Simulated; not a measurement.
The mean radii <r> (bohr) of the occupied orbitals of an atom or ion are listed with their occupations. All-electron calculation, scalar-relativistic Kohn-Sham, PBE, spin-polarised, spherical densities, point nucleus. Program: a radial shooting solver on a logarithmic mesh with Libxc functionals.

| orbital | occ. | <r> |
|---|---|---|
| 1s down | 1 | 0.01277 |
| 1s up | 1 | 0.01277 |
| 2s up | 1 | 0.05363 |
| 2s down | 1 | 0.05363 |
| 2p up | 3 | 0.05065 |
| 2p down | 3 | 0.05065 |
| 3s up | 1 | 0.1385 |
| 3s down | 1 | 0.1385 |
| 3p up | 3 | 0.1439 |
| 3p down | 3 | 0.1439 |
| 3d up | 5 | 0.1312 |
| 3d down | 5 | 0.1312 |
| 4s up | 1 | 0.2986 |
| 4s down | 1 | 0.2986 |
| 4p up | 3 | 0.3237 |
| 4p down | 3 | 0.3238 |
| 4d up | 5 | 0.3351 |
| 4d down | 5 | 0.3351 |
| 4f up | 7 | 0.3275 |
| 4f down | 7 | 0.3274 |
| 5s up | 1 | 0.6136 |
| 5s down | 1 | 0.6119 |
| 5p up | 3 | 0.6936 |
| 5p down | 3 | 0.6912 |
| 5d up | 5 | 0.8060 |
| 5d down | 5 | 0.8033 |
| 6s up | 1 | 1.337 |
| 6s down | 1 | 1.352 |
| 6p up | 3 | 1.657 |
| 6p down | 3 | 1.696 |
| 5f up | 7 | 1.203 |
| 7s up | 1 | 3.435 |
| 7s down | 1 | 3.538 |

Name the element and its charge. Open shells, if any, are filled with parallel spins first.

Answer. Z = 96, curium, charge +1: Cm+ in [Rn] 5f7 7s2. The 1s radius gives Z: for a bare nucleus <r> = (2 gamma + 1)/(2Z) with gamma = sqrt(1 - (Z/c)^2), 0.01264 bohr for Z = 96, and screening makes it slightly larger (0.01277 here). The occupations add up to 95, and the charge is Z minus that.

Timing: the calculation behind this took 0.38 s of wall time on one thread (processor not recorded).
